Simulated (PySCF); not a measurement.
## Dipole response of Rn⁴⁶⁺ (radon, charge +46)

[Kr] 4d4, high-spin 5D determinant. All numbers are calculated (PySCF 2.14, the non-relativistic Hamiltonian (point nucleus), in an even-tempered Gaussian basis (17 s from 5.6 bohr⁻², ratio 2.5; 12 p from 7.3 bohr⁻², ratio 2.5; 8 d from 7.3 bohr⁻², ratio 2.5; 4 f from 32 bohr⁻², ratio 2.7; 3 g from 47 bohr⁻², ratio 2.7)). Coupled (time-dependent) response in atomic units; α is the mean over directions.

| method | mean α (bohr³) | α xx, yy, zz | C₆ (like pair) | S(−4) |
| --- | --- | --- | --- | --- |
| PBE0 | 0.02539 | 0.02643, 0.02643, 0.02331 | 0.005762 | 0.0003088 |

S(−4) is the Cauchy moment in α(ω) = α(0) + S(−4) ω² + …

Spin-orbit coupling is absent.

α(iu) at PBE0:

```
u (hartree)  α(iu) (bohr³)
          0        0.02538
       1.00        0.02508
       2.00        0.02422
       4.00        0.02143
       6.00        0.01824
       8.00        0.01539
       10.0        0.01310
       15.0       0.009321
       20.0       0.007189
       30.0       0.004959
       50.0       0.003072
```

A single London oscillator, α(iu) = α/(1 + u²/ω²), gives C₆ = (3/4) ω α². Matching the computed C₆ needs ω = 4 × 0.005762 / (3 × 0.02539²) = 11.9 hartree.

For an ion, C₆ is the dispersion term alone; charge-induced terms of lower order in 1/R come first.

The components differ because the open shell of this determinant is not spherical; for a pure term their mean is the scalar polarisability.

A non-relativistic calculation at this Z misses sizeable relativistic shifts. Spin-orbit coupling is strong in this species (close to jj coupling), so the high-spin LS determinant is a model state, not a physical level.
